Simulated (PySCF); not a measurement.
C3H3F3SSi.
Numbering: `[F:1][C:2](=[C:3]=[S:4])[SiH2:5][CH:6]([F:7])[F:8]` (hydrogens: H9, H10 on Si5; H11 on C6)

Geometry (GFN2-xTB, Å), atoms numbered from 1 in this order:
```
atom  x, y, z in Å
F1     1.6998   -2.1592    0.5386
C2     1.1579   -0.9094    0.4367
C3     1.7869    0.1526    0.8695
S4     2.3769    1.5115    1.3212
Si5   -0.5487   -0.9008   -0.3723
C6    -1.0917    0.9572   -0.4081
F7    -0.1883    1.7074   -1.0983
F8    -1.1251    1.4723    0.8526
H9    -1.5179   -1.6238    0.4503
H10   -0.4693   -1.3574   -1.7599
H11   -2.0751    1.1523   -0.8562
```

Level of theory: PySCF, TDDFT CAM-B3LYP/def2-SVPD, vertical, gas phase, core orbitals frozen in the response.

Ground-to-excited transition dipoles (e·a0, same axes as the geometry; the sign carries no meaning), for the states with f of 0.002 or more among the lowest 8:

```json
{"state": "S2", "E (eV)": "5.138", "μx": "-0.140", "μy": "-0.032", "μz": "-0.071"}
{"state": "S4", "E (eV)": "5.788", "μx": "-0.046", "μy": "-0.299", "μz": "-0.059"}
{"state": "S5", "E (eV)": "6.146", "μx": "0.113", "μy": "0.029", "μz": "-0.241"}
{"state": "S7", "E (eV)": "6.491", "μx": "1.347", "μy": "1.490", "μz": "0.829"}
{"state": "S8", "E (eV)": "6.702", "μx": "0.494", "μy": "0.766", "μz": "0.332"}
```

Work out the oscillator strengths.

f = (2/3) ΔE |μ|² with ΔE in hartree (27.2114 eV).

```tsv
state	|μ|² (au)	|μ| (D)	f
S2	0.026	0.41	0.003
S4	0.095	0.78	0.013
S5	0.072	0.68	0.011
S7	4.723	5.52	0.751
S8	0.942	2.47	0.155
```

The point group is Cs. Which irreducible representation does each state belong to?

Polarised normal to the mirror plane, so A″: S5. Polarised in the mirror plane, so A′: S2, S4, S7 and S8.

Which bond between heavy atoms lies closest to the direction of the S7 transition dipole?

C2–C3, at 11° from it; next C3–S4 at 18°.

What angle do the transition dipoles of S4 and S8 make?

|cos θ| = |μa·μb| / (|μa| |μb|) = 0.91, so θ ≈ 25° (taken between 0 and 90°, since the signs are arbitrary).

What peak molar absorption coefficient would the strongest computed level give as a lone Gaussian band 0.3 eV wide at half height?

ε(max) = 2.175×10⁸ f / FWHM, with the width in cm⁻¹. S7: 2.175×10⁸ × 0.7510 / 2420 ≈ 68000 L mol⁻¹ cm⁻¹.

The run took 74 s on one thread, Arm Neoverse N1 (aarch64), shared host with 64 logical CPUs at a one-minute load of 62, and the process peaked at 0.92 GiB of memory.

One conformer stands for the species.
